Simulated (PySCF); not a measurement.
Several orderings of computed values.

Each SMILES stands for a single optimised conformer of the isolated species, non-relativistic unless stated. Electronic properties by PySCF.

Dipoles, sizes and rotational constants follow the conformer. The torsions of the flexible species, by atom-mapped SMILES:
- `[CH3:1][CH2:2][C:3]([CH3:4])([CH3:5])[S:6]([CH3:7])(=[O:8])=[O:9]`: C1–C2–C3–C4 61°, C2–C3–S6–C7 63°
- `[CH2:1]=[C:2]([S:3][CH3:4])[C:5]([CH3:6])([CH3:7])[CH3:8]`: C1–C2–S3–C4 0°, C1–C2–C5–C6 -114°
- `[CH3:1]/[N:2]=[CH:3]\[c:4]1[cH:5][o:6][c:7](=[O:8])[o:9]1`: N2–C3–C4–C5 6°
- `[CH2:1]=[C:2](/[CH:3]=[CH:4]\[CH3:5])[C:6](=[CH2:7])[C:8]([F:9])([F:10])[F:11]`: C1–C2–C3–C4 -135°, C1–C2–C6–C7 -144°, C2–C6–C8–F9 161°
- `[F:1][SiH2:2][C:3]#[C:4][SiH2:5][PH2:6]`: H–P6–Si5–C4 47°, H–P6–Si5–C4 -46°
- `[CH3:1][S:2][C@@H:3]1[CH2:4][C@H:5]1[CH:6]([CH3:7])[CH3:8]`: C1–S2–C3–C4 149°, C4–C5–C6–C7 156°
- `[CH3:1][N:2]([CH3:3])[c:4]1[cH:5][cH:6][p:7][c:8]([F:9])[cH:10]1`: C1–N2–C4–C5 -172°
- `[O:1]=[P@:2]1([c:3]2[cH:4][cH:5][c:6]([F:7])[cH:8][cH:9]2)[CH:10]=[C:11]1[F:12]`: O1–P2–C3–C4 0°

Task: Rank by dipole moment, lowest first (PBE0/pcSseg-1 at GFN2-xTB geometries).
A. `C/N=C\C1=COC(=O)O1`
B. `C=C(/C=C\C)C(=C)C(F)(F)F`
C. `C([SiH2]F)#C[SiH2]P`
D. `CCC(C)(C)S(C)(=O)=O`
E. `CC(C)(C)C(SC)=C`

Result: E (0.84 D), C (1.55 D), B (2.56 D), A (3.97 D), D (4.65 D).

Task: Rank by HOMO energy, lowest first (PBE0/pcSseg-1 at GFN2-xTB geometries).
A. `O=[P@]1(c2ccc(F)cc2)C=C1F`
B. `CCC(C)(S(=O)(=O)C)C`
C. `CN(C)C1=CC(F)=PC=C1`
D. `FC(F)(F)C(=C)C(/C=C\C)=C`
E. `C/N=C\c1coc(=O)o1`
F. `CS[C@@H]1C[C@H]1C(C)C`
G. `CC(C)(C)C(=C)SC`

Result: B (-7.89 eV), A (-7.78 eV), E (-7.55 eV), D (-6.85 eV), F (-6.21 eV), G (-6.09 eV), C (-5.79 eV).

Task: Give the two extremes of that set in hartree.

Result: `CCC(C)(C)S(C)(=O)=O`: -0.290 Eh; `CN(C)c1ccpc(F)c1`: -0.213 Eh.

Task: Rank by HOMO–LUMO gap, lowest first (PBE0/pcSseg-1 at GFN2-xTB geometries).
A. `CS[C@@H]1C[C@H]1C(C)C`
B. `C/N=C\c1coc(=O)o1`
C. `CCC(C)(C)S(C)(=O)=O`
D. `F[SiH2]C#C[SiH2]P`
E. `O=[P@]1(C2=CC=C(F)C=C2)C=C1F`
F. `S(C(C(C)(C)C)=C)C`

Result: B (5.58 eV), E (6.25 eV), D (6.35 eV), F (6.64 eV), A (7.27 eV), C (8.86 eV).

Task: Rank by smallest rotational constant, lowest first (GFN2-xTB).
A. `[CH2][S-]` [radical]
B. `C=C(SC)C(C)(C)C`
C. `C/N=C\c1coc(=O)o1`
D. `O=[P@]1(c2ccc(F)cc2)C=C1F`
E. `F[SiH2]C#C[SiH2]P`
F. `CN(C)c1ccpc(F)c1`

Result: D (0.381 GHz), E (0.517 GHz), F (0.576 GHz), C (0.832 GHz), B (1.012 GHz), A (15.388 GHz).

Run times: 9 timed runs behind this (inputs of 4 to 23 atoms) needed 4.5 to 81 s of wall time each (median 36 s), on one thread of various Arm Neoverse and Intel Xeon processors (where recorded). Some hosts were shared with other jobs, which can slow a run.
